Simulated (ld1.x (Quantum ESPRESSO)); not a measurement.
## Pseudopotential generation for nickel: ultrasoft, PBE, scalar-relativistic.

ld1.x (Quantum ESPRESSO) 7.5 input, shortened:

```
&input
   title='Ni', zed=28., rel=1, dft='PBE', iswitch=3,
   config='[Ar] 3d7 4s0 4p0'
 /
 &inputp
   pseudotype=3, tm=.true., lloc=-1, rcloc=0.65,
   nlcc=.false.,
   which_augfun='PSQ', rmatch_augfun_nc=.true.
 /
6
4S  1  0   0.00   0.00  2.00  2.15  0.0
4S  1  0   0.00  -2.05  2.00  2.15  0.0
4P  2  1   0.00   0.00  2.05  2.35  0.0
4P  2  1   0.00  -1.20  2.05  2.35  0.0
3D  3  2   7.00   0.00  0.75  0.85  0.0
3D  3  2   0.00  -2.95  0.75  0.85  0.0
 &test
   configts(1)='3d7 4s0 4p0'
 /
```

All-electron outer shells of the reference configuration (PBE, scalar-relativistic, ld1.x):

```csv
shell,level (eV),outermost node (bohr),outermost maximum (bohr)
3p,-110.71,0.27,0.64
3d,-47.06,–,0.62
4s,-33.48,0.90,1.88
4p,-25.45,0.96,2.15
```

What the tests gave:

```
Ghost test                                : ghost state, extra bound levels that the all-electron valence spectrum of the same l lacks: p at -283.9 eV (s not tested); a true bound ghost makes a file unfit for plane-wave use (spherical-Bessel basis up to 400 Ry, 20 bohr box)
Largest excitation error                  : +216 meV (all-electron minus pseudo) for 3d8 4s2 4p0, out of 7 test configurations
Lowest eigenvalue of the overlap operator : -0.29 (s channel); it is negative, so in a basis up to 400 Ry S is not positive definite and the file is unfit for use
Density cutoff estimated by the generator : 691 Ry
```

Note: ghost state, extra bound levels that the all-electron valence spectrum of the same l lacks: p at -283.9 eV (s not tested). A true bound ghost makes a file unfit for plane-wave use. Its overlap operator is not positive definite in a basis up to 400 Ry (lowest eigenvalue s -0.29), so the file is unfit for use: the generalised eigenproblem breaks down once the basis is large enough, and its test numbers describe a broken file.

Generation and tests took about 1.7 s on one core of a shared server CPU.
